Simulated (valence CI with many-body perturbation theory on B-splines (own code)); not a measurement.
## Energy levels of Rf XCVIII

Calculated by configuration interaction combined with many-body perturbation theory (CI+MBPT): five valence electrons over a frozen Dirac-Fock core [He], a basis of 11 s, 11 p, 10 d, 8 f, 5 g, 2 h functions for each j, with the one-electron correlation potential Σ1 (screened to all orders), the two-electron term Σ2, the three-electron term Σ3, Breit, model QED; selected single and double excitations, second order for the rest, scaled by the run's own slope (own B-spline code, finite nucleus).

The last digits are not significant, and no measured levels were compared; by estimate large intervals hold to a few tenths of a per cent, small ones and those within an open d or f shell to about a per cent. Among the levels kept, up to 6800 cm⁻¹ of a level comes from second order outside the variational space, and about a tenth of that is noise between levels of different J, which matters for small intervals.

Levels 1 to 45 of 107, with energies above the lowest level, (2s^2 2p1/2^2 2p3/2) J=3/2. "Leading %" is the weight of the configuration and term that name the level; weights of strongly mixed levels are sums over their largest components and can fall short. In the jj column 3d3/2^4 stands for four electrons in 3d with j = 3/2. Lifetimes count E1, E2, E3, M1 and M2 decay at the calculated energies, and are blank where another channel may lead or the interval is too uncertain; long ones can be off by a factor of two.

```tsv
No.	Configuration	Term	J	E (× 10³ cm⁻¹)	Leading %	Second component	Lifetime	Leading jj
1	2s²2p³	²P°	3/2	0.00	50	28 % 2s²2p³ ²D°		2s^2 2p1/2^2 2p3/2 (100 %)
2	2s²2p³	⁴S°	3/2	59681	56	44 % 2s²2p³ ²D°	302 fs	2s^2 2p1/2 2p3/2^2 (100 %)
3	2s²2p³	²D°	5/2	59811	100		1.57 ps	2s^2 2p1/2 2p3/2^2 (100 %)
4	2s²2p³	²P°	1/2	60611	100		568 fs	2s^2 2p1/2 2p3/2^2 (100 %)
5	2s2p⁴	⁴P	5/2	64547	68	32 % 2s2p⁴ ²D	8.43 fs	2s 2p1/2^2 2p3/2^2 (100 %)
6	2s2p⁴	²S	1/2	65988	66	23 % 2s2p⁴ ⁴P	2.57 fs	2s 2p1/2^2 2p3/2^2 (100 %)
7	2s2p⁴	²P	3/2	66007	54	34 % 2s2p⁴ ²D	1.32 fs	2s 2p1/2^2 2p3/2^2 (100 %)
8	2s²2p³	²P°	3/2	120630	50	28 % 2s²2p³ ²D°	107 fs	2s^2 2p3/2^3 (99 %)
9	2s2p⁴	⁴P	3/2	124740	87	9 % 2s2p⁴ ²D	2.64 fs	2s 2p1/2 2p3/2^3 (100 %)
10	2s2p⁴	²D	5/2	125070	68	32 % 2s2p⁴ ⁴P	2.68 fs	2s 2p1/2 2p3/2^3 (100 %)
11	2s2p⁴	²D	3/2	126120	58	41 % 2s2p⁴ ²P	1.12 fs	2s 2p1/2 2p3/2^3 (100 %)
12	2s2p⁴	²P	1/2	126120	66	34 % 2s2p⁴ ⁴P	1.11 fs	2s 2p1/2 2p3/2^3 (100 %)
13	2p⁵	²P°	3/2	131500	99		895 as	2p1/2^2 2p3/2^3 (99 %)
14	2s²2p²3s	⁴P	1/2	135800	45	33 % 2s²2p²3s ²S	696 as	2s^2 2p1/2^2 3s (100 %)
15	2s²2p²3p	²P°	1/2	137280	48	37 % 2s²2p²3p ⁴D°	45.5 fs	2s^2 2p1/2^2 3p1/2 (100 %)
16	2s²2p²3p	²P°	3/2	155010	36	19 % 2s²2p²3p ⁴D°	13.8 fs	2s^2 2p1/2^2 3p3/2 (100 %)
17	2s²2p²3d	²D	3/2	156080	44	31 % 2s²2p²3d ⁴F	924 as	2s^2 2p1/2^2 3d3/2 (100 %)
18	2s²2p²3d	²D	5/2	159950	38	18 % 2s²2p²3d ⁴D	165 as	2s^2 2p1/2^2 3d5/2 (100 %)
19	2s2p⁴	⁴P	1/2	186370	43	34 % 2s2p⁴ ²S	1.30 fs	2s 2p3/2^4 (100 %)
20	2p⁵	²P°	1/2	191740	100		665 as	2p1/2 2p3/2^4 (100 %)
21	2s²2p²3s	⁴P	3/2	195850	88	9 % 2s²2p²3s ²P	1.19 fs	2s^2 2p1/2 2p3/2 3s (100 %)
22	2s²2p²3s	²D	5/2	195960	66	34 % 2s²2p²3s ⁴P	1.05 fs	2s^2 2p1/2 2p3/2 3s (100 %)
23	2s²2p²3s	²P	1/2	195980	67	33 % 2s²2p²3s ⁴P	525 as	2s^2 2p1/2 2p3/2 3s (100 %)
24	2s²2p²3s	²D	3/2	196070	64	35 % 2s²2p²3s ²P	549 as	2s^2 2p1/2 2p3/2 3s (100 %)
25	2s²2p²3p	⁴P°	1/2	197270	50	28 % 2s²2p²3p ⁴D°	62.5 fs	2s^2 2p1/2 2p3/2 3p1/2 (100 %)
26	2s²2p²3p	⁴D°	3/2	197300	53	24 % 2s²2p²3p ²D°	56.6 fs	2s^2 2p1/2 2p3/2 3p1/2 (100 %)
27	2s²2p²3p	²F°	5/2	197360	51	30 % 2s²2p²3p ²D°	50.6 fs	2s^2 2p1/2 2p3/2 3p1/2 (100 %)
28	2s²2p²3p	²P°	3/2	198130	43	23 % 2s²2p²3p ²D°	30.0 fs	2s^2 2p1/2 2p3/2 3p1/2 (99 %)
29	2s2p³3s	⁴P°	5/2	200220	50	23 % 2s2p³3s ⁶S°	1.38 fs	2s 2p1/2^2 2p3/2 3s (100 %)
30	2s2p³3s	²P°	3/2	200640	35	22 % 2s2p³3s ⁴S°	586 as	2s 2p1/2^2 2p3/2 3s (99 %)
31	2s2p³3s	²P°	1/2	201510	44	28 % 2s2p³3s ⁴D°	441 as	2s 2p1/2^2 2p3/2 3s (99 %)
32	2s2p³3s	²P°	3/2	201690	41	20 % 2s2p³3s ⁴S°	843 as	2s 2p1/2^2 2p3/2 3s (100 %)
33	2s2p³3p	²D	5/2	201790	27	19 % 2s2p³3p ⁴D	396 as	2s 2p1/2^2 2p3/2 3p1/2 (100 %)
34	2s2p³3p	⁴P	3/2	201830	30	19 % 2s2p³3p ⁶P	999 as	2s 2p1/2^2 2p3/2 3p1/2 (100 %)
35	2s²2p²4s	⁴P	1/2	201870	44	33 % 2s²2p²4s ²S	806 as	2s^2 2p1/2^2 4s (99 %)
36	2s²2p²4p	²P°	1/2	202470	47	37 % 2s²2p²4p ⁴D°	1.99 fs	2s^2 2p1/2^2 4p1/2 (99 %)
37	2s2p³3p	²D	3/2	202980	37	20 % 2s2p³3p ⁴F	481 as	2s 2p1/2^2 2p3/2 3p1/2 (100 %)
38	2s2p³3p	²P	1/2	202990	36	19 % 2s2p³3p ⁴P	363 as	2s 2p1/2^2 2p3/2 3p1/2 (99 %)
39	2s²2p²4p	²P°	3/2	209780	37	19 % 2s²2p²4p ⁴D°	5.42 fs	2s^2 2p1/2^2 4p3/2 (100 %)
40	2s²2p²4d	²D	3/2	210190	44	31 % 2s²2p²4d ⁴F	1.18 fs	2s^2 2p1/2^2 4d3/2 (100 %)
41	2s²2p²4d	²D	5/2	211840	38	17 % 2s²2p²4d ⁴D	405 as	2s^2 2p1/2^2 4d5/2 (100 %)
42	2s²2p²4f	²F°	5/2	212010	43	29 % 2s²2p²4f ⁴G°	740 as	2s^2 2p1/2^2 4f5/2 (100 %)
43	2s²2p²4f	²F°	7/2	212750	38	17 % 2s²2p²4f ²G°	763 as	2s^2 2p1/2^2 4f7/2 (100 %)
44	2s²2p²3p	⁴D°	5/2	214920	50	36 % 2s²2p²3p ⁴P°	13.4 fs	2s^2 2p1/2 2p3/2 3p3/2 (100 %)
45	2s²2p²3p	²P°	1/2	214950	38	29 % 2s²2p²3p ⁴P°	13.0 fs	2s^2 2p1/2 2p3/2 3p3/2 (100 %)
```

The ionisation energy to 2s²2p² ³P0 of the next ion comes out as 34613 eV (NIST: 34600 ± 400 eV (theoretical)). All 107 levels together are meant to be complete up to 255460 × 10³ cm⁻¹.

Cost: the calculation behind this took 76 s of wall time on one thread of Intel Xeon 6975P-C (Granite Rapids). The host was shared with other jobs.
